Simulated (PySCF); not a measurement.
Po⁵⁷⁺ (polonium, charge +57): UHF calculation

Configuration: [Ar] 3d9, 2D determinant. All numbers are calculated (PySCF 2.14, the spin-free X2C one-electron Hamiltonian (Gaussian nucleus), in an uncontracted even-tempered set (17 s from 15 bohr⁻², ratio 2.5; 13 p from 19 bohr⁻², ratio 2.5; 7 d from 19 bohr⁻², ratio 2.5; 4 f from 79 bohr⁻², ratio 2.7; 3 g from 120 bohr⁻², ratio 2.7)).

```json
{
 "Total energy": "-19440.962508 hartree",
 "One-electron energy": "-22252.9931 hartree",
 "Hartree (Coulomb) energy": "3090.3553 hartree",
 "Exchange energy": "-278.3247 hartree",
 "⟨S²⟩": "0.7500",
 "⟨L²⟩": "6.000",
 "Sum of ⟨r⟩": "3.165 bohr",
 "Sum of ⟨r²⟩": "0.5179 bohr²",
 "Traceless quadrupole moment −½Σ⟨3z² − r²⟩ along its main axis": "-0.00725 e·bohr²"
}
```

```
shell  electrons  mean orbital energy (eV)  spread (eV)  rms radius, mean of both spins (bohr)
 1s α          1                  -97137.2            0                                 0.0175
 1s β          1                  -97137.0            0                                 0.0175
 2s α          1                  -20482.2            0                                 0.0704
 2s β          1                  -20472.2            0                                 0.0704
 2p α          3                  -18064.3       10.398                                 0.0651
 2p β          3                  -18053.8        2.276                                 0.0651
 3s α          1                   -7408.0            0                                  0.175
 3s β          1                   -7395.2            0                                  0.175
 3p α          3                   -6698.6       12.601                                  0.177
 3p β          3                   -6683.3        5.493                                  0.177
 3d α          5                   -6000.5       17.673                                  0.160
 3d β          4                   -5990.5       13.350                                  0.160
```

Spin-orbit coupling, absent here, splits the open shell strongly.

Densities and radii are taken from the X2C orbitals without a picture-change correction, which distorts them close to the nucleus.

Spin-orbit constants ζ (cm⁻¹) from the X2C one-electron operator on these orbitals: bare nucleus, nucleus screened by l(l+1)(2l+1)/3 electrons, and screened by the Breit-Pauli mean field of the electrons.

| shell | bare | screened nucleus | mean field |
| --- | --- | --- | --- |
| 2p | 12110000 | 11820000 | 11730000 |
| 3p | 2923000 | 2854000 | 2833000 |
| 3d | 455300 | 401100 | 394600 |

To first order the Landé constant is A = -394600 cm⁻¹, so the lowest level has J = 5/2 and lies 48.9 eV below the centre of the term. First order in ζ underestimates the shift of the j = l − 1/2 level at high Z.
